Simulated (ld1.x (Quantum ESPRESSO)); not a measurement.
## Building the ultrasoft potential for antimony (PBE, fully relativistic).

```json
{
 "Element": "Sb",
 "Generator": "ld1.x (Quantum ESPRESSO) 7.5",
 "Type": "ultrasoft",
 "Functional": "PBE",
 "Relativity": "fully relativistic",
 "Frozen core": "[Kr] 4d10",
 "Valence charge": "5",
 "Reference configuration": "5s2 5p3",
 "Partial waves": "5s (bound): rcut 1.70, rcutus 2.00 bohr; 5s channel at 2.75 Ry: rcut 1.70, rcutus 2.00 bohr; 5p (bound): rcut 1.70, rcutus 2.15 bohr; 5p channel at 0.3 Ry: rcut 1.70, rcutus 2.15 bohr; 5d channel at 0.4 Ry: rcut 2.05, rcutus 2.40 bohr; 5d channel at 2.9 Ry: rcut 2.05, rcutus 2.40 bohr",
 "Local potential": "all-electron potential smoothed inside 2.35 bohr (lloc = -1)",
 "Core correction": "none",
 "Augmentation charge": "PSQ, inside the norm-conserving radii"
}
```

Open shells are filled in proportion to 2j + 1 (rel_dist='average').

What the tests gave:

```json
{"Cutoffs needed": "8 Ry and 18 Ry (the cutoffs (Ry, on a coarse ladder) from which the occupation-weighted sum of valence levels, in a spherical-Bessel basis at the reference potential, stays within 10 and 1 mRy of its value at 400 Ry)", "Ghost test": "no extra level below or beside the all-electron valence levels (s, p1/2, p3/2, d3/2, d5/2, f tested) (spherical-Bessel basis up to 400 Ry, 20 bohr box)", "Configuration tests": "test run stopped at test 5 of 7 (negative rho)", "Lowest eigenvalue of the overlap operator": "0.50 (s channel)", "Density cutoff estimated by the generator": "112 Ry"}
```

Generation and tests took about 2 s on one core of a shared server CPU.
